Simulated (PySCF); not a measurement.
Cl₂Cu, charge +1, triplet, at a GFN2-xTB geometry of the parent state (such geometries of metal compounds can be far from the true shape) (a state made from the parent by changing its charge; the spin is typed, not shown lowest); B3LYP/cc-pVDZ in PySCF.

Here is a job for PySCF.
```python
from pyscf import gto, scf, dft

mol = gto.M(
    atom='''
Cu    0.000000    0.000000    0.000000
Cl   -0.000000   -0.000000   -2.034859
Cl    0.000000    0.000000    2.034859
''',
    basis='cc-pvdz',
    charge=1,
    spin=2,
    verbose=5,
)

mf = dft.ROKS(mol)
mf.xc = 'b3lyp'
mf.kernel()
mf.analyze()
```

What does PySCF print? Leave out banner, timings and long lists.


```
PySCF version 2.14.0

[INPUT] verbose = 5
[INPUT] max_memory = 4000
[INPUT] num. atoms = 3
[INPUT] num. electrons = 62
[INPUT] charge = 1
[INPUT] spin (= nelec alpha-beta = 2S) = 2
[INPUT] symmetry False subgroup None
[INPUT] Mole.unit = angstrom
[INPUT] Symbol           X                Y                Z      unit          X                Y                Z       unit  Magmom
[...]
[INPUT] ---------------- BASIS SET ----------------
[INPUT] l, kappa, [nprim/nctr], expnt,             c_1 c_2 ...
[INPUT] Cu
[...]
                                813166.5          6.065666e-05 -3.424801e-05 7.549245e-06 -1.523472e-06 -2.798812e-06
                                185054.4          0.0003188964 -0.0001801238 3.968892e-05 -8.014808e-06 -1.432517e-05
                                52414.66          0.001344687 -0.0007600455 0.00016772 -3.383992e-05 -6.270946e-05
                                17098.68          0.00486905 -0.002759348 0.0006095101 -0.0001231191 -0.000217949
                                6171.994          0.01561013 -0.00890097 0.001978846 -0.0003992085 -0.0007474316
                                2406.481          0.04452077 -0.02579378 0.005798049 -0.0011719 -0.002049271
                                997.2584          0.1103111 -0.06623861 0.01534158 -0.003096141 -0.005885203
                                433.9289          0.2220342 -0.1445927 0.03540484 -0.007171993 -0.01226885
                                196.2869          0.3133739 -0.244011 0.06702098 -0.01356621 -0.02683147
                                91.0428           0.2315121 -0.2504837 0.08026945 -0.01643989 -0.02479261
                                41.38425          0.0764092 0.02852577 -0.01927231 0.004107628 -0.005984746
                                19.93278          0.1103818 0.5115874 -0.3160129 0.06693964 0.1557124
                                9.581891          0.1094372 0.4928061 -0.4573162 0.1028221 0.1436683
                                4.234516          0.01836311 0.08788437 0.1550841 -0.04422945 0.008374103
                                1.985814          -0.0006043084 -0.005820281 0.7202872 -0.2031191 -0.7460711
                                0.867083          5.092245e-05 0.0002013508 0.3885122 -0.2230022 0.1244367
                                0.181339          -5.54073e-05 -0.0005182553 0.01924326 0.2517975 1.51011
                                0.083657          3.969482e-05 0.0003731503 -0.007103807 0.5650091 -0.3477122
[...]
                                5387.679          0.000361 -0.000131 2.5e-05 4.9e-05
                                1749.945          0.002083 -0.000755 0.000147 0.000278
                                669.6653          0.009197 -0.003359 0.000656 0.001253
                                284.1948          0.03266 -0.012081 0.002351 0.004447
                                129.6077          0.093795 -0.035703 0.007004 0.01337
                                62.25415          0.208274 -0.082502 0.016131 0.030469
                                30.92964          0.333993 -0.13989 0.02777 0.053447
                                15.75827          0.332493 -0.140729 0.027567 0.052639
                                8.094211          0.154728 0.038766 -0.010115 -0.016881
                                4.046921          0.021271 0.342695 -0.081009 -0.179448
                                1.967869          -0.00169 0.45231 -0.110409 -0.209588
                                0.925295          -0.001516 0.277054 -0.071732 -0.039633
                                0.352992          -0.000242 0.043885 0.18793 0.50213
                                0.127307          2.3e-05 -0.002802 0.564629 0.581111
[...]
                                51.8869           0.020909 -0.026079
                                19.3419           0.084408 -0.108231
                                7.97572           0.213999 -0.282217
                                3.39823           0.33598 -0.34719
[...]
converged SCF energy = -2560.71068602074
Total Energy =                       -2560.710686020735920
[...]
0 Cu 4py         0.00000   0.01408  -0.00020   0.00000
0 Cu 4pz         0.00000  -0.00000   0.00000   0.10980
0 Cu 5px        -0.00001  -0.00015  -0.01036   0.00000
0 Cu 5py        -0.00000  -0.01036   0.00015   0.00000
0 Cu 5pz        -0.00000   0.00000   0.00000  -0.02590
0 Cu 6px        -0.00000  -0.00001  -0.00089   0.00000
0 Cu 6py        -0.00000  -0.00089   0.00001   0.00000
0 Cu 6pz        -0.00000   0.00000  -0.00000  -0.03583
0 Cu 3dxy        0.00000  -0.00000  -0.00000   0.00000
0 Cu 3dyz        0.00000   0.00000  -0.00000  -0.00000
0 Cu 3dz^2       0.00000   0.00000  -0.00000   0.00000
0 Cu 3dxz        0.00000   0.00000   0.00000   0.00000
0 Cu 3dx2-y2     0.00000   0.00000  -0.00000   0.00000
0 Cu 4dxy       -0.00000  -0.00000   0.00000  -0.00000
0 Cu 4dyz        0.00000   0.00000  -0.00000  -0.00000
0 Cu 4dz^2      -0.00000   0.00000  -0.00000   0.00000
0 Cu 4dxz        0.00000   0.00000   0.00000   0.00000
0 Cu 4dx2-y2    -0.00000   0.00000  -0.00000   0.00000
0 Cu 5dxy       -0.00000   0.00000  -0.00000   0.00000
0 Cu 5dyz       -0.00000  -0.00000   0.00000   0.00000
0 Cu 5dz^2      -0.00000   0.00000  -0.00000  -0.00000
0 Cu 5dxz       -0.00000  -0.00000  -0.00000  -0.00000
0 Cu 5dx2-y2     0.00000  -0.00000   0.00000  -0.00000
0 Cu 4f-3       -0.27748   0.00082  -0.00001   0.00000
0 Cu 4f-2       -0.00000   0.00000   0.00000   0.00000
0 Cu 4f-1        0.00023   0.99874  -0.01450   0.00000
0 Cu 4f+0        0.00000  -0.00000   0.00000   0.98882
0 Cu 4f+1        0.00079   0.01450   0.99874  -0.00000
0 Cu 4f+2       -0.00000  -0.00000  -0.00000  -0.00000
0 Cu 4f+3        0.96073  -0.00001  -0.00082  -0.00000
1 Cl 1s         -0.00000  -0.00000   0.00000   0.00000
1 Cl 2s          0.00000   0.00000  -0.00000   0.00010
1 Cl 3s          0.00000  -0.00000   0.00000   0.00184
1 Cl 4s         -0.00000   0.00000  -0.00000   0.03004
1 Cl 2px         0.00000   0.00000   0.00002   0.00000
1 Cl 2py         0.00000   0.00002  -0.00000  -0.00000
1 Cl 2pz         0.00000   0.00000  -0.00000  -0.00011
1 Cl 3px        -0.00000  -0.00004  -0.00275   0.00000
1 Cl 3py        -0.00000  -0.00275   0.00004  -0.00000
1 Cl 3pz         0.00000  -0.00000  -0.00000   0.00344
1 Cl 4px        -0.00001  -0.00015  -0.01011   0.00000
1 Cl 4py        -0.00000  -0.01011   0.00015  -0.00000
1 Cl 4pz        -0.00000   0.00000   0.00000   0.00446
1 Cl 3dxy       -0.00000  -0.00000   0.00000   0.00000
1 Cl 3dyz       -0.00001  -0.02977   0.00043  -0.00000
1 Cl 3dz^2       0.00000  -0.00000   0.00000   0.05634
1 Cl 3dxz       -0.00002  -0.00043  -0.02977  -0.00000
1 Cl 3dx2-y2    -0.00000  -0.00000   0.00000  -0.00000
2 Cl 1s          0.00000   0.00000  -0.00000  -0.00000
2 Cl 2s         -0.00000   0.00000  -0.00000  -0.00010
2 Cl 3s          0.00000  -0.00000   0.00000  -0.00184
2 Cl 4s         -0.00000   0.00000  -0.00000  -0.03004
2 Cl 2px         0.00000   0.00000   0.00002  -0.00000
2 Cl 2py         0.00000   0.00002  -0.00000  -0.00000
2 Cl 2pz         0.00000  -0.00000  -0.00000  -0.00011
2 Cl 3px        -0.00000  -0.00004  -0.00275   0.00000
2 Cl 3py        -0.00000  -0.00275   0.00004   0.00000
2 Cl 3pz        -0.00000   0.00000   0.00000   0.00344
2 Cl 4px        -0.00001  -0.00015  -0.01011   0.00000
2 Cl 4py        -0.00000  -0.01011   0.00015   0.00000
2 Cl 4pz         0.00000  -0.00000  -0.00000   0.00446
2 Cl 3dxy        0.00000   0.00000  -0.00000  -0.00000
2 Cl 3dyz        0.00001   0.02977  -0.00043   0.00000
2 Cl 3dz^2      -0.00000  -0.00000  -0.00000  -0.05634
2 Cl 3dxz        0.00002   0.00043   0.02977   0.00000
2 Cl 3dx2-y2     0.00000   0.00000   0.00000  -0.00000
 ** Mulliken pop on meta-lowdin orthogonal AOs  **
 ** Mulliken pop  **
 ** Mulliken atomic charges  **
charge of    0Cu =      1.03161
charge of    1Cl =     -0.01582
charge of    2Cl =     -0.01579

WARN: System has nonzero charge 1; the dipole moment is origin-dependent.
Location of origin: [0. 0. 0.]

Dipole moment(X, Y, Z, Debye):  0.00000, -0.00000,  0.00035
```
